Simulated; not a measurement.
Eight cases of atomisation energy with Al to Br (electronic energies, kJ/mol), geometries: B3LYP-D3(BJ)/def2-TZVP. Functionals by the program in def2-TZVPD; columns hold the difference against the high level (AFQMC by cisd_afqmc): A = CCSD(T)/CBS(cc-pV(Q+d)Z,cc-pV(5+d)Z) + [CCSDT(Q) - CCSD(T)]/cc-pV(D+d)Z + core + X2C; B = CCSD(T)/CBS(cc-pV(Q+d)Z,cc-pV(5+d)Z) + [CCSDT(Q) - CCSD(T)]/cc-pV(T+d)Z + [CCSDTQ - CCSDT(Q)]/cc-pV(D+d)Z + core + X2C; C = CCSD(T)/CBS(cc-pV(Q+d)Z,cc-pV(5+d)Z) + [CCSDT(Q) - CCSD(T)]/cc-pV(T+d)Z + core + X2C; D = CCSD(T)/CBS(cc-pV(T+d)Z,cc-pV(Q+d)Z) + [CCSDT(Q) - CCSD(T)]/cc-pV(D+d)Z + core + X2C; E = CCSD(T)/CBS(cc-pVQZ,cc-pV5Z) + [CCSDT(Q) - CCSD(T)]/cc-pV5Z + [FCI - CCSDT(Q)]/cc-pVDZ. The cases were drawn at random from those of this class that have a high level and all functionals, leaving out states under which another spin lies or may lie. Left out are anions, K, Ca, elements past Kr, ionisation of Li, Na and Mg, pi-pi* triplets of linear molecules and other triplets made from a closed-shell parent. Runs that doubt their state, and full CI more than 15 mEh from coupled cluster, are set aside; a case stays where another high level and all functionals remain. AFQMC serves as high level only in triple zeta or larger, with a steady walk, a bar under 0.8 kcal/mol and agreement with other high levels or trials where they ran; where none ran, an unstable determinant or (outside 3d species) a high T1 diagnostic also bars it, so strongly correlated cases are thinned. No case was kept or dropped by the size of a functional's miss. Each difference is the functional minus the high level; affinities count positive where energy is released, gaps as the second state minus the first. UHF or UKS for unpaired electrons; spin-orbit terms are left out. Cores are frozen in correlated methods (noble-gas shells, and filled d and f shells in the p block). Rows without X2C or -DK are non-relativistic. CBS(X,Y): correlation extrapolated as X^-3, Hartree-Fock from the larger set (Q,5: extrapolated as (X+1)exp(-9√X)). A bracket is a step between two methods taken in the basis named. The functionals are non-relativistic, so their misses hold any scalar relativity. Double hybrids freeze cores in their MP2 part. 'core' is core correlation in cc-pwCVTZ (1s frozen past Ne), 'X2C' scalar relativity in cc-pVTZ-DK, both at CCSD(T). Full CI freezes restricted core orbitals, also for open shells; the composite that ends in it estimates full CI at the basis-set limit. Where a partner has so few electrons that a lower coupled-cluster level is exact, that level stands in. The restricted determinant of H2Ge ([GeH2], singlet) is unstable towards broken spin symmetry in at least one set run. The restricted determinant of CH4Si (C=[SiH2], singlet) is unstable towards broken spin symmetry in at least one set run.

```tsv
case	level	value
SiHF2 (SMILES F[SiH]F, doublet)	A	1444.3
HSiO (SMILES [SiH]=O, doublet)	B	907.9
C3H8S (SMILES CC(C)S)	D	4471.0
HSiOCl (SMILES O[Si]Cl)	C	1407.4
SiNH2F3 (SMILES N[Si](F)(F)F)	D	2991.0
GeH2 (SMILES [GeH2])	E	592.0
CH4Si (methylidenesilane, SMILES [SiH2]=C)	B	1931.0
C2H4ClF ((1S)-1-chloro-1-fluoroethane, SMILES C[C@@H](F)Cl)	D	2945.5
```

**Question.** Predict the difference of PBE, B2PLYP, PBE0 for each case and sum up.

**Answer.** 
| case | PBE | B2PLYP | PBE0 |
|---|---|---|---|
| SiHF2 (SMILES F[SiH]F, doublet) | 0.8 | -23.1 | -40.5 |
| HSiO (SMILES [SiH]=O, doublet) | 28.0 | -6.1 | -27.9 |
| C3H8S (SMILES CC(C)S) | 31.4 | -80.0 | -12.9 |
| HSiOCl (SMILES O[Si]Cl) | 10.0 | -35.1 | -37.2 |
| SiNH2F3 (SMILES N[Si](F)(F)F) | -10.3 | -60.7 | -86.0 |
| GeH2 (SMILES [GeH2]) | -11.3 | -11.4 | -18.3 |
| CH4Si (methylidenesilane, SMILES [SiH2]=C) | -2.5 | -29.7 | -24.9 |
| C2H4ClF ((1S)-1-chloro-1-fluoroethane, SMILES C[C@@H](F)Cl) | 58.7 | -48.6 | -0.4 |
PBE: mean +13.1, mean absolute 19.1, median absolute 10.8, largest +58.7; B2PLYP: mean -36.8, mean absolute 36.8, median absolute 32.4, largest -80.0; PBE0: mean -31.0, mean absolute 31.0, median absolute 26.4, largest -86.0 kJ/mol. PBE lies above in 5 and below in 3 of the eight.
